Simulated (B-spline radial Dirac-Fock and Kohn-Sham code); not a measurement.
Po³⁺: input and output of one calculation

ΔSCF core binding energies without Breit or QED terms, calculated with a radial B-spline solver. Keys: rel is the Hamiltonian (dirac, or spin-free x2c and nr, where L3 and M5 stand for the whole 2p and 3d shells), method is hf or an exchange,correlation pair (spin-unpolarised, also for the hole states), nuc the nuclear model, radius_factor scales its radius, rmax is the box in bohr, h the logarithmic mesh step, order the B-spline order, points the quadrature points per cell, c_factor scales the speed of light, and damp, ndamp, maxit and tol steer the iteration. The run stops when the commutator error falls below 10·tol·max(1, Z/10), or the numerical noise floor, and the energy has settled to about 1e-8 Ha; the virial ratio is −V/T.

Input (task.json):

```json
{"items": [{"Z": 84, "q": 3, "cfg": [[1, 0, 2], [2, 0, 2], [2, 1, 6], [3, 0, 2], [3, 1, 6], [3, 2, 10], [4, 0, 2], [4, 1, 6], [4, 2, 10], [4, 3, 14], [5, 0, 2], [5, 1, 6], [5, 2, 10], [6, 0, 2], [6, 1, 1]], "A": 209, "rrms": 5.5628, "do": "settings", "holes": ["K", "L3", "M5"],
  "settings": [{"rel": "dirac", "method": "hf", "nuc": "fermi", "radius_factor": 1.0, "rmax": 45.0, "h": 0.3, "order": 8, "points": 3, "c_factor": 1.0, "maxit": 91, "damp": 0.5, "ndamp": 3, "tol": 1e-08}]}]}
```

Command: `python xray2_run.py task.json out`

Ground-state iterations:

```
iter   energy (Ha)        error
   1   -22227.41617890  2.33e+00
   2   -22228.96847703  9.77e-02
   3   -22229.03056473  3.95e-02
   4   -22229.03779031  1.78e-02
   5   -22229.03909074  2.88e-03
   6   -22229.03917143  4.45e-04
   7   -22229.03917307  7.73e-05
   8   -22229.03917313  2.95e-05
   9   -22229.03917315  2.33e-06
  10   -22229.03917315  1.83e-07
```

The ground state converged in 10 iterations, with total energy -22229.03917 Ha, virial ratio 1.85258 and highest orbital energy -33.36 eV. ΔSCF binding energies: K (1s) 93670.4 eV, L3 (2p3/2) 13891.3 eV, M5 (3d5/2) 2723.3 eV.

Q: One setting is unsound. Which, and why?

A: points is too small to integrate the splines. With the default settings (Dirac Hartree-Fock): The ground state converged in 10 iterations, with total energy -22229.04318 Ha, virial ratio 1.85258 and highest orbital energy -33.36 eV. ΔSCF binding energies: K (1s) 93670.3 eV, L3 (2p3/2) 13891.3 eV, M5 (3d5/2) 2723.3 eV.
